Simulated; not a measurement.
Values are calculated unless marked as measured or tabulated.
Ionisation ladder of californium, from Cf I to Cf XXII. Each ion is in the ground configuration listed by NIST, and IE = E(next ion) - E(this ion). Level of theory: scalar-relativistic Kohn-Sham, BLYP, spin-polarised, spherical densities, finite nucleus; open shells are filled with parallel spins first (spin-orbit coupling, left out, can overturn this in heavy ions); Fermi nuclear charge, rms radius 5.84 fm (estimated from 0.836 A^(1/3) + 0.57 fm) (a radial shooting solver on a logarithmic mesh with Libxc functionals).

species,configuration,E (hartree),"IE, Delta-SCF (eV)","IE, NIST (eV)",kind,error (eV)
Cf I,[Rn] 5f10 7s2,-32914.3795,6.337,6.282,exp.,+0.055
Cf II,[Rn] 5f10 7s1,-32914.1467,12.648,12.0,semi-emp.,+0.648
Cf III,[Rn] 5f10,-32913.6818,23.852,22.4,semi-emp.,+1.452
Cf IV,[Rn] 5f9,-32912.8053,38.676,37.7,semi-emp.,+0.976
Cf V,[Rn] 5f8,-32911.3839,54.860,52,theory,+2.960
Cf VI,[Rn] 5f7,-32909.3679,77.016,75,theory,+2.016
Cf VII,[Rn] 5f6,-32906.5376,95.848,91,theory,+4.848
Cf VIII,[Rn] 5f5,-32903.0152,115.59,113,theory,+2.7
Cf IX,[Rn] 5f4,-32898.7675,143.78,133,theory,+10.8
Cf X,[Hg] 5f7 6p2,-32893.4836,144.43,152,theory,-7.6
Cf XI,[Hg] 5f6 6p2,-32888.1759,165.77,178,theory,-12.2
Cf XII,[Hg] 5f5 6p2,-32882.0839,187.87,201,theory,-13.1
Cf XIII,[Hg] 5f4 6p2,-32875.1799,210.67,225,theory,-14.3
Cf XIV,[Hg] 5f3 6p2,-32867.4378,223.97,247,theory,-23.0
Cf XV,[Hg] 5f3 6p1,-32859.2071,241.07,265,theory,-23.9
Cf XVI,[Hg] 5f3,-32850.3480,274.09,286,theory,-11.9
Cf XVII,[Hg] 5f2,-32840.2753,299.08,310,theory,-10.9
Cf XVIII,[Hg] 5f1,-32829.2841,324.64,334,theory,-9.4
Cf XIX,[Hg],-32817.3537,374.28,368,theory,+6.3
Cf XX,[Xe] 4f14 5d10 6s1,-32803.5990,396.51,390,theory,+6.5
Cf XXI,[Xe] 4f14 5d10,-32789.0276,542.50,536,theory,+6.5
Cf XXII,[Xe] 4f14 5d9,-32769.0909,573.12,566,theory,+7.1

Reference values: NIST Atomic Spectra Database (exp. = measured, semi-emp. = semi-empirical, theory = theoretical value adopted there). Errors are taken from the NIST values before rounding. The ionisation energy per charge of the ion left behind rises most, in proportion, at Cf XXI ([Xe] 4f14 5d10), from 19.826 to 25.833 eV. Against the entries that are not theoretical the mean signed error is +3.8 % and the largest +6.5 %. Open shells are spherical and high-spin; term and fine-structure splittings are not resolved. Spin-orbit splitting is averaged out at the scalar-relativistic level.

Time and hardware: 23 timed runs behind this needed 0.26 to 0.37 s of wall time each (median 0.31 s), on one thread (processor not recorded).
